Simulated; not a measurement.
Values are calculated unless marked as measured or tabulated.
All-electron atom: Po+ in [Hg] 6p3. Code: a radial shooting solver on a logarithmic mesh with Libxc functionals. Model: scalar-relativistic Kohn-Sham, PBE, spin-polarised, spherical densities, finite nucleus; open shells are filled with parallel spins first (spin-orbit coupling, left out, can overturn this in heavy ions); Fermi nuclear charge, rms radius 5.5628 fm.

Unscreened Slater integrals over Kohn-Sham orbitals (hartree). They are taken over the spin-up orbitals.

integral      value
F0(6p,6p)   0.34646
F2(6p,6p)   0.18860
F0(6p,6s)   0.38434
G1(6p,6s)   0.23622
F0(6p,5d)   0.42750
F2(6p,5d)   0.13256
G1(6p,5d)  0.048452
G3(6p,5d)  0.041767
F0(6p,5p)   0.43824
F2(6p,5p)   0.10202
G0(6p,5p)  0.016868
G2(6p,5p)  0.022848
F0(6s,6s)   0.44447
F0(6s,5d)   0.52709
G2(6s,5d)   0.10490
F0(6s,5p)   0.54733
G1(6s,5p)  0.041985
F0(5d,5d)   0.76652
F2(5d,5d)   0.40197
F4(5d,5d)   0.26948
F0(5d,5p)   0.85071
F2(5d,5p)   0.43339
G1(5d,5p)   0.53111
G3(5d,5p)   0.33159
F0(5p,5p)   0.97562
F2(5p,5p)   0.52673

Derived for the open shells (J is the average intra-shell exchange parameter used in DFT+U). 6p: J = F2/5 = 0.03772 hartree.

Cost: the run behind this took 0.32 s of wall time on one thread (processor not recorded).
